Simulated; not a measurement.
Values are calculated unless marked as measured or tabulated.
The fermium ion Fm+ inside a hard spherical wall (all orbitals vanish at R), configuration held at [Rn] 5f12 7s1 and not refilled when levels cross. Code: a radial shooting solver on a logarithmic mesh with Libxc functionals. Model: scalar-relativistic Kohn-Sham, r2SCAN, spin-unpolarised, spherical densities, finite nucleus; meta-GGA in the generalised Kohn-Sham scheme; Fermi nuclear charge, rms radius 5.89 fm (estimated from 0.836 A^(1/3) + 0.57 fm). Eigenvalues in eV, with the zero of energy where the potential of the charges vanishes at infinity; a dash marks a level that is unbound or too diffuse for the functional's potential to be trusted. A positive occupied level is held by the wall or, in an anion where self-interaction has pushed it up, behind a barrier. The pressure on the wall is -dE/dV.

| R (bohr) | E (hartree) | kinetic (hartree) | e(6s) | e(6p) | e(5f) | e(7s) | e(6d, empty) | e(7p, empty) | pressure (GPa) |
|---|---|---|---|---|---|---|---|---|---|
| free | -34696.6376 | 42396.061 | -68.061 | -32.649 | -11.900 | -9.352 | -5.950 | -4.757 | 0 |
| 15 | -34696.6376 | 42396.061 | -68.061 | -32.649 | -11.900 | -9.352 | -5.950 | -4.757 | < 0.0001 |
| 12 | -34696.6375 | 42396.062 | -68.059 | -32.648 | -11.899 | -9.351 | -5.949 | -4.748 | 0.000254 |
| 10 | -34696.6374 | 42396.064 | -68.048 | -32.636 | -11.887 | -9.339 | -5.935 | -4.686 | 0.00582 |
| 8 | -34696.6350 | 42396.089 | -67.946 | -32.537 | -11.788 | -9.220 | -5.817 | -4.251 | 0.118 |
| 5 | -34696.5413 | 42396.637 | -66.595 | -31.277 | -10.439 | -6.178 | -3.773 | 2.633 | 11.1 |
| 2 | -34679.4437 | 42469.977 | -16.534 | 30.288 | 43.436 | 174.90 | 89.886 | 237.36 | 25400 |
| 1.5 | -34626.5913 | 42666.386 | 90.643 | 170.63 | 128.39 | 499.22 | 271.00 | 607.90 | 226000 |

Timing: 8 timed runs behind this took 0.17 to 0.37 s of wall time each (median 0.21 s), on one thread (processor not recorded).
